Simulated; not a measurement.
Effect of the nuclear size on the berkelium ion Bk11+, [Hg] 5f4 6p2. All-electron calculation, Dirac Kohn-Sham, relativistic LDA (MacDonald-Vosko exchange, VWN5 correlation), spin-unpolarised, spherical densities, finite nucleus; open shells fill j = l - 1/2 first; Fermi nuclear charge, rms radius 5.82 fm. Program: a radial shooting solver on a logarithmic mesh with Libxc functionals. The rms radius is varied about that value; shifts are against it.

[
 {"rms radius (fm)": "4.9372", "total energy shift (eV)": "-164", "density at nucleus (e/bohr^3)": "1.03e+07", "1s1/2 shift (meV)": "-61900", "2s1/2 shift (meV)": "-11000", "5p1/2 shift (meV)": "-10.7", "6s1/2 shift (meV)": "-48.5", "6p1/2 shift (meV)": "-1.31", "5f5/2 shift (meV)": "7.21", "7s1/2 (empty) shift (meV)": "-18.0"},
 {"rms radius (fm)": "5.5187", "total energy shift (eV)": "-56.3", "density at nucleus (e/bohr^3)": "9.593e+06", "1s1/2 shift (meV)": "-21300", "2s1/2 shift (meV)": "-3790", "5p1/2 shift (meV)": "-3.72", "6s1/2 shift (meV)": "-16.7", "6p1/2 shift (meV)": "-0.456", "5f5/2 shift (meV)": "2.48", "7s1/2 (empty) shift (meV)": "-6.18"},
 {"rms radius (fm)": "5.8153", "total energy shift (eV)": "0", "density at nucleus (e/bohr^3)": "9.276e+06", "1s1/2 shift (meV)": "0.000", "2s1/2 shift (meV)": "0.000", "5p1/2 shift (meV)": "0.000", "6s1/2 shift (meV)": "0.000", "6p1/2 shift (meV)": "0.000", "5f5/2 shift (meV)": "0.000", "7s1/2 (empty) shift (meV)": "0.000"},
 {"rms radius (fm)": "6.298", "total energy shift (eV)": "93.9", "density at nucleus (e/bohr^3)": "8.813e+06", "1s1/2 shift (meV)": "35500", "2s1/2 shift (meV)": "6310", "5p1/2 shift (meV)": "6.23", "6s1/2 shift (meV)": "27.8", "6p1/2 shift (meV)": "0.769", "5f5/2 shift (meV)": "-4.14", "7s1/2 (empty) shift (meV)": "10.3"},
 {"rms radius (fm)": "6.9377", "total energy shift (eV)": "222", "density at nucleus (e/bohr^3)": "8.281e+06", "1s1/2 shift (meV)": "84200", "2s1/2 shift (meV)": "14900", "5p1/2 shift (meV)": "14.8", "6s1/2 shift (meV)": "65.9", "6p1/2 shift (meV)": "1.84", "5f5/2 shift (meV)": "-9.80", "7s1/2 (empty) shift (meV)": "24.4"}
]

Slopes of the eigenvalues against <r^2> in GHz/fm^2, as finite differences over the two radii next to the reference (eigenvalue slopes, not the field-shift constants of lines): 1s1/2 1490000, 2s1/2 265000, 5p1/2 261, 6s1/2 1170, 6p1/2 32.2, 5f5/2 -174, 7s1/2 (empty) 433.

Run times: 5 timed runs behind this took 0.25 to 0.28 s of wall time each (median 0.27 s), on one thread (processor not recorded).
